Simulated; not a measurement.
Stepwise reaction of `N#[C][GeH2][C]#N` with hydrogen sulfide, as a gas-phase model of exchange steps in deposition or etching. ΔE in kJ/mol; ΔG adds harmonic PBE0-D4 terms to CCSD(T)/CBS, at 1 bar.

Isolated molecules relaxed with PBE0-D4/def2-TZVP; ΔE leaves out vibrations. CCSD(T)/CBS adds triple-zeta CCSD(T) − MP2 to the extrapolated MP2 energy (def2 sets, frozen cores). This one scheme is used for every species. Functionals use def2-TZVPP. B3LYP here is the variant with VWN-RPA as its local correlation; programs differ in this. For Ge outer-core shells are correlated without core-valence functions, which leaves a few kJ/mol of doubt a bond. Scalar relativity is left out up to krypton. Each species was taken in one conformer, which may not be the lowest.

| step | reaction | PBE-D4 | B3LYP-D4 | ωB97M-V | CCSD(T)/CBS | ΔG(600 K) |
| --- | --- | --- | --- | --- | --- | --- |
| 1 | `N#[C][GeH2][C]#N` + H₂S → `N#[C][GeH2][SH]` + `C#N` | -38.0 | -35.6 | -33.8 | -33.7 | -28.9 |

**Question.** Give the row of step 2, `N#[C][GeH2][SH]` + H₂S → `[SH][GeH2][SH]` + `C#N`. (Estimate.)

**Answer.** Computed: 
```json
{"step": "2", "reaction": "`N#[C][GeH2][SH]` + H₂S → `[SH][GeH2][SH]` + `C#N`", "PBE-D4": "-31.2", "B3LYP-D4": "-28.0", "ωB97M-V": "-25.0", "CCSD(T)/CBS": "-26.0", "ΔG(600 K)": "-20.3"}
```

**Question.** By hand: ΔE of the 2 steps together at CCSD(T)/CBS.

**Answer.** (-33.7) + (-26.0) = -59.7 kJ/mol, or -29.9 kJ/mol a step.

In ΔE each step is higher than the one before. All are downhill at CCSD(T)/CBS. ΔG lies between -28.9 and -20.3 kJ/mol a step. PBE-D4 differs from CCSD(T)/CBS by -5.2 to -4.3 kJ/mol a step. Isolated molecules leave out the surface, adducts and barriers. Largest T1 diagnostic: 0.014.

Wall times of runs on species here (3 to 7 atoms): PBE-D4/def2-TZVPP single point (5 runs), 0.2 to 1.6 s each; PBE0-D4/def2-TZVPP single point (5 runs), 0.25 to 1.9 s each; B97M-V/def2-TZVPP single point (5 runs), 0.55 to 4.5 s each; wB97M-V/def2-TZVPP single point (5 runs), 0.7 to 6.5 s each; PBE0-D4/def2-TZVP relaxation (5 runs), 0.6 to 15 s each; PBE0-D4/def2-TZVP vibrational analysis (5 runs), 2.9 to 61 s each. They ran on 2 to 4 threads of various Arm Neoverse and Intel Xeon processors (where recorded). Some hosts were shared, and the program was a development build.
